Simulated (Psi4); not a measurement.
Here is a job for Psi4.
```
memory 2 GB

molecule mol {
-1 2
  Si   -0.252154    0.114819    0.678177
  C     0.749586    1.260042   -0.459012
  H     0.937025    2.212597    0.046029
  H     0.231315    1.495635   -1.399976
  H     1.731315    0.846503   -0.732357
  C    -0.415417   -1.412207   -0.439747
  H     0.554275   -1.853356   -0.712893
  H    -0.945725   -1.204224   -1.380512
  H    -0.983059   -2.191635    0.077780
}

set basis def2-sv(p)
set reference uhf
set puream true

energy('ccsd(t)')
print_variables()
```

What does this run give for the nuclear repulsion energy, SCF-reference <S^2>, number of basis functions, MP2 correlation energy, total energy?


```yaml
nuclear_repulsion_energy: 97.0660 Eh
SCF-reference <S^2>: 0.776
number_of_basis_functions: 58
MP2 correlation energy: -0.3482 Eh
total_energy: -368.3328 Eh
```

A gas-phase anion may not be bound at this level; its values then depend on the basis.

These values belong to the state on which the SCF converged, which isn't shown to be the lowest.
